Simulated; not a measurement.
Results of a calculation; reference values are marked as such.
Species: neutral bohrium. Configuration: [Rn] 5f14 6d5 7s2. Level of theory: scalar-relativistic Kohn-Sham, PBEsol, spin-polarised, spherical densities, finite nucleus; open shells are filled with parallel spins first (spin-orbit coupling, left out, can overturn this in heavy ions); Fermi nuclear charge, rms radius 5.97 fm (estimated from 0.836 A^(1/3) + 0.57 fm); hard spherical wall at 6 bohr (a radial shooting solver on a logarithmic mesh with Libxc functionals). Some entries of the table are withheld. Estimate them.

orbital  occ.  eigenvalue (eV)  r(max) (bohr)
1s down     1        -169809.9       0.005942
1s up       1        -169809.9       0.005942
2s up       1        -33804.91        0.03749
2s down     1        -33804.81        0.03749
2p up       3        -26205.90        0.03390
2p down     3        -26205.81        0.03390
3s up       1        -8935.409         0.1077
3s down     1        -8935.372         0.1077
3p up       3        -6892.668         0.1147
3p down     3        -6892.630         0.1147
3d up       5        -5526.527        0.09467
3d down     5        -5526.456        0.09467
4s up       1        -2477.648         0.2386
4s down     1        -2477.563         0.2386
4p up       3        -1815.120         0.2633
4p down     3        -1815.041         0.2633
4d up       5        -1294.729         0.2658
4d down     5        -1294.636         0.2658
4f up       7        -792.9297         0.2250
4f down     7        -792.8421         0.2250
5s up       1        -606.3102         0.4789
5s down     1        -606.1090         0.4789
5p up       3        -388.8409         0.5430
5p down     3        -388.6661         0.5430
5d up       5        -203.9894         0.6002
5d down     5        -203.8125         0.6003
6s up       1         -96.4955         0.9760
6s down     1         -95.4983         0.9735
6p up       3         -43.2213          1.192
6p down     3         -41.2533          1.184
5f up       7         -34.8599         0.6864
5f down     7         -34.3673         0.6859
7s up       1          -7.1335          2.417
7s down     1          -4.8303          2.480
6d up       5          -4.3620          1.674
6d down     0          -1.7029          1.658
7p up       0           1.0336            (1)
7p down     0           2.5432            (2)
7d up       0          10.7357          4.176
6f up       0          11.6386            (3)
7d down     0          11.9212          4.235
6f down     0          12.9624            (4)

Answer. 
(1) 7p up r(max) (bohr): 3.280
(2) 7p down r(max) (bohr): 3.387
(3) 6f up r(max) (bohr): 3.806
(4) 6f down r(max) (bohr): 3.924

The run behind this took 0.46 s of wall time on one thread (processor not recorded).
